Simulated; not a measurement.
Species: B I. Configuration: [He] 2s2 2p1. Method: scalar-relativistic Kohn-Sham, BLYP, spin-polarised, spherical densities, finite nucleus; open shells are filled with parallel spins first; Fermi nuclear charge, rms radius 2.406 fm; computed with a radial shooting solver on a logarithmic mesh with Libxc functionals.

Local quantities along the radius. ELF = 1/(1 + alpha^2) is the electron localisation function; alpha = (tau - tau_W)/tau_unif compares the Pauli kinetic energy density with that of the uniform gas (summed over spins). tau is taken from the large components.

```
   r/bohr * ELF (the largest magnitude, 1, reaches the edge; | marks zero)
  0.01918 |                                                      *
  0.02399 |                                                      *
  0.02978 |                                                      *
  0.03696 |                                                      *
  0.04587 |                                                      *
  0.05692 |                                                      *
  0.07065 |                                                      *
  0.08768 |                                                      *
   0.1097 |                                                      *
   0.1361 |                                                      *
    0.169 |                                                      *
   0.2097 |                                                      *
   0.2603 |                                                      *
    0.323 |                                                      *
   0.4009 |                                                   *
   0.5016 |                             *
   0.6225 |    *
   0.7726 | *
   0.9588 |         *
     1.19 |                                      *
    1.477 |                                                 *
    1.833 |                                                  *
    2.293 |                                                *
    2.846 |                                           *
    3.532 |                               *
    4.384 |            *
    5.441 |  *
    6.753 |*
    8.381 *
```

On this mesh the ELF has minima near r = 0.77 bohr, which separate the shells, and maxima near 1.8 (0.93).

Run time: the calculation behind this took 0.24 s (wall time) on one thread (processor not recorded).
